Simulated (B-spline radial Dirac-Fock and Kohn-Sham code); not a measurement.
## Magnetic form factor of the 4f shell of U³⁵⁺

System: uranium as U³⁵⁺, configuration [Kr] 4d10 4f11.

Input of the calculation (task.json; shells as n, l, electrons):

```json
{"items": [{
  "Z": 92,
  "q": 35,
  "cfg": [[1, 0, 2], [2, 0, 2], [2, 1, 6], [3, 0, 2], [3, 1, 6], [3, 2, 10], [4, 0, 2], [4, 1, 6], [4, 2, 10], [4, 3, 11]],
  "A": 238,
  "rrms": 5.8571,
  "do": ["scatter"],
  "s": [0.0, 0.05, 0.1, 0.15, 0.2, 0.25, 0.3, 0.35, 0.4, 0.45, 0.5, 0.6, 0.7, 0.8, 0.9, 1.0, 1.1, 1.2, 1.4, 1.6, 1.8, 2.0, 2.5, 3.0, 3.5, 4.0, 5.0, 6.0],
  "pz": [0, 0.1, 0.2, 0.3, 0.4, 0.5, 0.6, 0.8, 1.0, 1.2, 1.4, 1.6, 1.8, 2.0, 2.5, 3.0, 4.0, 5.0, 7.0, 10.0, 15.0, 20.0, 30.0, 40.0, 60.0, 100.0],
  "hv_scatter": [1000, 2000, 8047.8, 10000, 20000, 30000, 200000, 1000000]
}]}
```

Run with: `python xray_run.py task.json out`

Method: relativistic Hartree-Fock (Dirac-Fock) wave functions, averaged over the configuration. Computed with a radial B-spline solver. ⟨j_K⟩ is the integral of the 4f radial density with the spherical Bessel function j_K(4πsr), s = sin θ/λ.

Hund's rules give S = 3/2, L = 6, J = 15/2 for 4f11, so g = 1.200, and the dipole approximation is F = ⟨j0⟩ + C₂⟨j2⟩ with C₂ = (2 − g)/g = 0.667.

| s (Å⁻¹) | ⟨j0⟩ | ⟨j2⟩ | ⟨j4⟩ | ⟨j6⟩ | F (dipole) |
| --- | --- | --- | --- | --- | --- |
| 0 | 1.0000 | 0.0000 | 0.0000 | 0.0000 | 1.0000 |
| 0.05 | 0.9977 | 0.0009 | 0.0000 | 0.0000 | 0.9983 |
| 0.1 | 0.9910 | 0.0036 | 0.0000 | 0.0000 | 0.9934 |
| 0.15 | 0.9798 | 0.0081 | 0.0000 | 0.0000 | 0.9851 |
| 0.2 | 0.9643 | 0.0142 | 0.0001 | 0.0000 | 0.9737 |
| 0.25 | 0.9448 | 0.0218 | 0.0002 | 0.0000 | 0.9593 |
| 0.3 | 0.9214 | 0.0309 | 0.0004 | 0.0000 | 0.9420 |
| 0.35 | 0.8945 | 0.0412 | 0.0007 | 0.0000 | 0.9220 |
| 0.4 | 0.8645 | 0.0526 | 0.0012 | 0.0000 | 0.8995 |
| 0.45 | 0.8316 | 0.0648 | 0.0019 | 0.0000 | 0.8748 |
| 0.5 | 0.7963 | 0.0776 | 0.0028 | 0.0001 | 0.8481 |
| 0.6 | 0.7200 | 0.1044 | 0.0054 | 0.0002 | 0.7896 |
| 0.7 | 0.6389 | 0.1312 | 0.0093 | 0.0004 | 0.7263 |
| 0.8 | 0.5560 | 0.1565 | 0.0145 | 0.0009 | 0.6603 |
| 0.9 | 0.4742 | 0.1790 | 0.0211 | 0.0016 | 0.5935 |
| 1 | 0.3958 | 0.1978 | 0.0290 | 0.0027 | 0.5277 |
| 1.1 | 0.3228 | 0.2121 | 0.0379 | 0.0042 | 0.4642 |
| 1.2 | 0.2564 | 0.2218 | 0.0475 | 0.0063 | 0.4043 |
| 1.4 | 0.1462 | 0.2274 | 0.0674 | 0.0120 | 0.2979 |
| 1.6 | 0.0666 | 0.2175 | 0.0859 | 0.0198 | 0.2116 |

Radial moments of the shell: ⟨r²⟩ = 0.1233, ⟨r⁴⟩ = 0.02501, ⟨r⁶⟩ = 0.007598 in powers of bohr.
